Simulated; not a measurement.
Program: an electronic-structure code.

Input:

```yaml
crystal:
  periodic: [false, false, false]
  atoms:
    - { symbol: Ga, position_ang: [0.032196, -0.05936, -0.141103] }
    - { symbol: O, position_ang: [0.211905, 0.053182, 1.713805] }
    - { symbol: H, position_ang: [-0.545493, -0.35396, 2.176207] }
    - { symbol: "N", position_ang: [1.639792, 0.001103, -1.004309] }
    - { symbol: H, position_ang: [1.728434, -0.232692, -1.994722] }
    - { symbol: H, position_ang: [2.489772, -0.237439, -0.48904] }
    - { symbol: "N", position_ang: [-1.665089, -0.345026, -0.812113] }
    - { symbol: H, position_ang: [-2.403218, 0.205297, -0.356986] }
    - { symbol: H, position_ang: [-1.766039, -0.227332, -1.826363] }
    - { symbol: Cl, position_ang: [-0.393347, 2.934012, 1.458017] }
    - { symbol: H, position_ang: [-0.064713, 1.655515, 1.793507] }
magnetization:
  spin_polarized: true
  initial_magnetization: 1
basis:
  gaussian: { orbitals: def2-SVP }
hamiltonian:
  xc: revpbe
neb:
  order_check: false
  images: 5
  f_tol: 0.05
  max_iterations: 8
  max_displacement: 0.5
  optimiser: lbfgs
  final_atoms:
    - { symbol: Ga, position_ang: [0.1397377, 0.73488851, -0.24952261] }
    - { symbol: O, position_ang: [-0.05597818, -0.10425266, 1.80275249] }
    - { symbol: H, position_ang: [-0.96166368, -0.32590779, 1.41491649] }
    - { symbol: "N", position_ang: [1.6278934, 0.11808421, -1.17239332] }
    - { symbol: H, position_ang: [1.76740323, -0.8987538, -1.13948088] }
    - { symbol: H, position_ang: [2.50762039, 0.56226623, -0.88463867] }
    - { symbol: "N", position_ang: [-1.59682791, -0.058658, -0.35160437] }
    - { symbol: H, position_ang: [-1.69870249, -0.79929695, -1.05784345] }
    - { symbol: H, position_ang: [-2.33693319, 0.62960973, -0.54218595] }
    - { symbol: Cl, position_ang: [0.0844062, 2.87303209, 0.30621977] }
    - { symbol: H, position_ang: [-0.21275549, 0.66228842, 2.39068049] }
  initial_path:
    images:
      - { positions_ang: [[0.032196, -0.05936, -0.141103], [0.211905, 0.053182, 1.713805], [-0.545493, -0.35396, 2.176207], [1.639792, 0.001103, -1.004309], [1.728434, -0.232692, -1.994722], [2.489772, -0.237439, -0.48904], [-1.665089, -0.345026, -0.812113], [-2.403218, 0.205297, -0.356986], [-1.766039, -0.227332, -1.826363], [-0.393347, 2.934012, 1.458017], [-0.064713, 1.655515, 1.793507]] }
      - { positions_ang: [[0.02150211, -0.03974543, -0.09283507], [0.16294868, 0.04858205, 1.85665122], [-0.64111975, -0.31590707, 2.28817407], [1.64034396, -0.0029101, -1.0067201], [1.85391079, -0.46554406, -1.74994816], [2.35298741, 0.14292479, -0.76611888], [-1.67664937, -0.2387105, -0.84468604], [-2.38921305, -0.14430902, -0.4966042], [-1.83465313, 0.10755284, -1.73276164], [-0.22026748, 2.76340404, 1.22404232], [-0.00559016, 1.53796246, 1.83770649]] }
      - { positions_ang: [[0.01080822, -0.02013087, -0.04456714], [0.11399235, 0.04398211, 1.99949744], [-0.73674651, -0.27785414, 2.40014114], [1.64089592, -0.0069232, -1.00913121], [1.97938758, -0.69839613, -1.50517433], [2.21620282, 0.52328858, -1.04319776], [-1.68820973, -0.13239499, -0.87725909], [-2.37520809, -0.49391505, -0.6362224], [-1.90326726, 0.44243769, -1.63916029], [-0.04718797, 2.59279607, 0.99006765], [0.05353267, 1.42040993, 1.88190598]] }
      - { positions_ang: [[0.00011433, -0.0005163, 0.0037008], [0.06503603, 0.03938216, 2.14234366], [-0.83237326, -0.23980122, 2.51210821], [1.64144787, -0.0109363, -1.01154231], [2.10486437, -0.93124819, -1.26040049], [2.07941823, 0.90365236, -1.32027664], [-1.6997701, -0.02607949, -0.90983213], [-2.36120314, -0.84352107, -0.77584061], [-1.9718814, 0.77732253, -1.54555893], [0.12589155, 2.42218811, 0.75609297], [0.11265551, 1.30285739, 1.92610547]] }
      - { positions_ang: [[0.04665545, 0.24461864, -0.08070701], [0.02469796, -0.00849611, 2.0291466], [-0.87547007, -0.26850341, 2.14637764], [1.63692972, 0.03207054, -1.06515931], [1.99237732, -0.92041673, -1.22009395], [2.22215229, 0.78985699, -1.17506398], [-1.66545604, -0.03693899, -0.72375621], [-2.14036959, -0.8287797, -0.86984155], [-2.09356533, 0.72808493, -1.21110127], [0.1120631, 2.57246944, 0.60613524], [0.00418517, 1.0893344, 2.08096381]] }
      - { positions_ang: [[0.09319658, 0.48975357, -0.16511481], [-0.01564011, -0.05637439, 1.91594955], [-0.91856687, -0.2972056, 1.78064707], [1.63241156, 0.07507738, -1.11877631], [1.87989028, -0.90958526, -1.17978741], [2.36488634, 0.67606161, -1.02985133], [-1.63114197, -0.0477985, -0.53768029], [-1.91953604, -0.81403832, -0.9638425], [-2.21524926, 0.67884733, -0.87664361], [0.09823465, 2.72275076, 0.45617751], [-0.10428516, 0.87581141, 2.23582215]] }
      - { positions_ang: [[0.1397377, 0.73488851, -0.24952261], [-0.05597818, -0.10425266, 1.80275249], [-0.96166368, -0.32590779, 1.41491649], [1.6278934, 0.11808421, -1.17239332], [1.76740323, -0.8987538, -1.13948088], [2.50762039, 0.56226623, -0.88463867], [-1.59682791, -0.058658, -0.35160437], [-1.69870249, -0.79929695, -1.05784345], [-2.33693319, 0.62960973, -0.54218595], [0.0844062, 2.87303209, 0.30621977], [-0.21275549, 0.66228842, 2.39068049]] }
```

Command:

```bash
$ dft run input.yaml --threads 4 --pin off --max-ram 5120MiB --backend cpu --events-out ev --progress --plain --runs-dir out
```

Problem. What does the program answer?

Solution. The program refused the input.

```
Error: a molecule whose nuclei and cores have a total charge of 76 cannot have a net charge of 0 together with 1 unpaired electrons
```

The revPBE/def2-SVP path search behind this (11 atoms in its input) lasted 0.04 s of wall time on 4 threads of Intel Xeon Platinum 8375C (Ice Lake), with a peak memory of 0.051 GiB. The host was shared, so the time is rough. The program was a development build.
